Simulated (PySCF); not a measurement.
VOF3, SMILES [O]=[V]([F])([F])[F], multiplicity 1. Atoms are numbered in the order given.

```xyz
5

V      0.0000     0.0000    -0.0387
O      0.0000     0.0000    -1.5648
F      1.3985     0.8074     0.4966
F      0.0000    -1.6149     0.4966
F     -1.3985     0.8074     0.4966
```
Charge 0, spin multiplicity 1.

Coordinates come from a ωB97X-D3(BJ)/def2-SVP optimisation. The multiplicity is an assumed one; other spin states were not compared. The isomer is the one that the SMILES or the coordinates give; other isomers of the formula were not compared.

Calculation: PBE0/def2-TZVP (PySCF).

ESP charges are fitted to the potential on shells at 1.4 to 2.0 van der Waals radii. Atomic charges (e):

```json
[
 {"atom": "V1", "Mulliken": "1.64", "IAO": "___", "meta-Löwdin": "1.60", "Löwdin": "0.56", "ESP fit": "1.22"},
 {"atom": "O2", "Mulliken": "-0.41", "IAO": "___", "meta-Löwdin": "-0.33", "Löwdin": "-0.10", "ESP fit": "-0.34"},
 {"atom": "F3", "Mulliken": "-0.41", "IAO": "___", "meta-Löwdin": "-0.42", "Löwdin": "-0.15", "ESP fit": "-0.29"},
 {"atom": "F4", "Mulliken": "-0.41", "IAO": "___", "meta-Löwdin": "-0.42", "Löwdin": "-0.15", "ESP fit": "-0.29"},
 {"atom": "F5", "Mulliken": "-0.41", "IAO": "___", "meta-Löwdin": "-0.42", "Löwdin": "-0.15", "ESP fit": "-0.29"}
]
```

Question: Fill in the missing entries. (An estimate is asked for; the answer gives what the named calculation found.)

Answer: 
- V1, IAO: 1.67
- O2, IAO: -0.37
- F3, IAO: -0.43
- F4, IAO: -0.43
- F5, IAO: -0.43
